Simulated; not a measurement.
Reactions of `O[SiH](O)O[SiH](O)F`.

Computed with an electronic-structure code on PBE0-D4/def2-TZVP structures; ΔE is electronic, products minus reactants. CCSD(T)/CBS adds triple-zeta CCSD(T) − MP2 to the extrapolated MP2 energy (def2 sets, frozen cores). This one scheme is used for every species. DFT in def2-TZVPP. B3LYP here is the variant with VWN-RPA as its local correlation; programs differ in this. def2 core potentials past Kr. For Mo outer-core shells are correlated without core-valence functions, which leaves a few kJ/mol of doubt a bond. Each species was taken in one conformer, which may not be the lowest.

```
                                                                                                   reaction  CCSD/CBS(def2) (kcal/mol)  MP2/CBS(def2) (kcal/mol)  B3LYP-D4 (kcal/mol)  B2PLYP (kcal/mol)
                                                `O[SiH](O)O[SiH](O)F` + `BC` → `BC[SiH](O)F` + `O[SiH](O)O`                       29.0                      28.0                 29.2               28.9
                                      `O[SiH](O)O[SiH](O)F` + `C=C(C)F` → `C=C(F)[SiH](O)O` + `CO[SiH](O)F`                       53.7                      54.9                 51.6               52.6
                                    `O[SiH](O)O[SiH](O)F` + `O[SiH2]O` → `O[SiH2]O[SiH](O)O` + `O[SiH](O)F`                       -0.1                      -0.2                  0.0                0.1
                                                `O[SiH](O)O[SiH](O)F` + `BO` → `BO[SiH](O)F` + `O[SiH](O)O`                        7.4                       7.4                  8.4                7.5
                                  `O[SiH](O)O[SiH](O)F` + `S[SiH2]Cl` → `O[SiH](O)S[SiH2]Cl` + `O[SiH](O)F`                       16.5                      13.9                 16.1               16.7
`O[SiH](O)O[SiH](O)F` + `[CH3][Mo](=[O])(=[O])[OH]` → `C[Si@H](O)O[Si@@H](O)F` + `[O]=[Mo](=[O])([OH])[OH]`                        4.9                       2.9                  1.1                1.8
```

Question: Give the CCSD(T)/CBS values in the same order. (Best estimate.)

Answer: Computed: 28.2, 53.2, -0.1, 7.7, 15.5, 3.7 kcal/mol.

Largest T1 diagnostic: 0.025, for `[O]=[Mo](=[O])([OH])[OH]`.

Wall-clock times of runs on species here (5 to 14 atoms): PBE0-D4/def2-TZVPP single point (17 runs), 0.65 to 16 s each on 2 to 4 threads, plus one NVIDIA H100 GPU for 3 of the runs; PBE0-D4/def2-TZVP vibrational analysis (14 runs), 13 s to 2.4 min each on 2 to 4 threads, plus one NVIDIA H100 GPU for one of the runs. They ran on various AMD EPYC, Arm Neoverse and Intel Xeon processors (where recorded). Some hosts and some GPUs were shared with other jobs. The program was a development build.
